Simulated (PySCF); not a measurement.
This PySCF input asks for the NMR shieldings of `FC1([Si@@H](C#C)N[SiH3])CC1`, C$_{5}$H$_{10}$FNSi$_{2}$; the geometry comes from GFN2-xTB.

```python
import basis_set_exchange as bse
import numpy as np
from pyscf import gto, dft
from pyscf.prop import nmr

atoms = """
C     0.555583    2.970372   -0.968558
C     0.417480    1.784936   -0.819473
Si    0.223931   -0.041175   -0.546978
N     1.525461   -0.736570    0.340992
Si    3.194177   -0.797086   -0.126623
C    -1.335815   -0.304207    0.497855
F    -1.087036   -0.397084    1.858017
C    -2.492891   -1.128102    0.023379
C    -2.630705    0.357474    0.145503
H     0.671728    4.007682   -1.105856
H     0.074953   -0.702134   -1.846888
H     1.333703   -0.921343    1.312799
H     3.233100   -1.401704   -1.457547
H     3.858284   -1.620979    0.882140
H     3.770764    0.549049   -0.180307
H    -3.001041   -1.739312    0.754260
H    -2.431642   -1.570212   -0.958929
H    -3.233927    0.741420    0.954274
H    -2.655907    0.958226   -0.750358
"""
names = dict.fromkeys(["C", "Si", "N", "F", "H"], "pcSseg-1")
basis = {el: gto.basis.parse(bse.get_basis(n, elements=[el], fmt="nwchem")) for el, n in names.items()}
mol = gto.M(atom=atoms, basis=basis, charge=0, verbose=0)
mf = dft.RKS(mol, xc="PBE0")
mf.grids.level = 2
mf.grids.alignment = dft.numint.BLKSIZE   # the property module wants whole blocks of grid points
mf.conv_tol = 1e-9
mf.kernel()

calc = nmr.RKS(mf)   # GIAO
C = mf.mo_coeff
Co = C[:, mf.mo_occ > 0]
resp = mf.gen_response(singlet=True, hermi=2)
def vind(x):   # induced exchange potential for any number of trial vectors
    d = np.einsum("pi,xij,qj->xpq", C, 2 * x.reshape(-1, C.shape[1], Co.shape[1]), Co, optimize=True)
    return np.einsum("xpq,pi,qj->xij", resp(d - d.transpose(0, 2, 1)), C, Co, optimize=True).ravel()
mo1, _ = nmr.rhf.solve_mo1(calc, with_cphf=vind)
sigma = calc.kernel(mo1)
for i, s in enumerate(sigma):   # ppm
    w = np.linalg.eigvalsh((s + s.T) / 2)
    print("%2d %-2s iso %8.1f  s11 %8.1f  s22 %8.1f  s33 %8.1f" % (i, mol.atom_pure_symbol(i), w.mean(), *w))
```

Task: What does it print?

Result: 
```
 0 C  iso     84.6  s11      1.4  s22      6.9  s33    245.6
 1 C  iso     96.7  s11     -0.1  s22      1.1  s33    289.1
 2 Si iso    388.3  s11    350.1  s22    377.5  s33    437.2
 3 N  iso    265.4  s11    251.1  s22    258.3  s33    286.8
 4 Si iso    405.5  s11    362.9  s22    388.8  s33    464.7
 5 C  iso    114.6  s11     60.3  s22     76.5  s33    207.0
 6 F  iso    414.7  s11    371.5  s22    392.3  s33    480.3
 7 C  iso    172.1  s11    137.8  s22    173.8  s33    204.9
 8 C  iso    175.5  s11    142.2  s22    174.5  s33    209.9
 9 H  iso     29.7  s11     24.3  s22     24.9  s33     39.8
10 H  iso     27.2  s11     24.7  s22     25.2  s33     31.8
11 H  iso     31.0  s11     20.9  s22     30.3  s33     41.9
12 H  iso     27.0  s11     23.3  s22     25.3  s33     32.2
13 H  iso     26.9  s11     23.3  s22     25.1  s33     32.5
14 H  iso     26.7  s11     22.6  s22     25.6  s33     32.0
15 H  iso     30.5  s11     25.6  s22     26.9  s33     38.9
16 H  iso     31.1  s11     25.4  s22     28.0  s33     40.0
17 H  iso     30.4  s11     25.5  s22     27.0  s33     38.8
18 H  iso     31.2  s11     25.5  s22     28.2  s33     39.9
```

These numbers come from an equivalent density-fitted implementation of the same equations, which agrees with the script to about 0.01 ppm for H and up to a few tenths of a ppm for heavy atoms, so last digits may differ.

Task: Turn these shieldings into chemical shifts. Referencing at the same level of theory: 13C (σref 186.93), 29Si (σref 349.16), 1H (σref 31.72) against TMS; 15N (σref 267.73) vs NH3; 19F (σref 170.95) vs CFCl3.

Result: Averaging equivalent atoms: C 0: 102.3; C 1: 90.2; C 5: 72.3; C 7: 14.8; C 8: 11.4; Si 2: -39.1; Si 4: -56.3; N 3: 2.3; F 6: -243.8; H 12/13/14: 4.84; H 10: 4.52; H 9: 2.05; H 17: 1.28; H 15: 1.24; H 11: 0.70; H 16: 0.58; H 18: 0.54 ppm. Unscaled 19F shifts against computed CFCl3 carry errors that often reach 10 to 50 ppm. Experimental scales use liquid or dissolved standards, which lie at an offset from isolated NH3 (liquid NH3: subtract about 20 ppm).

Size and cost of the density-fitted run: 217 basis functions, 81 s wall time on 1 thread of an Arm Neoverse N1, shared host; peak memory 1.1 GiB.
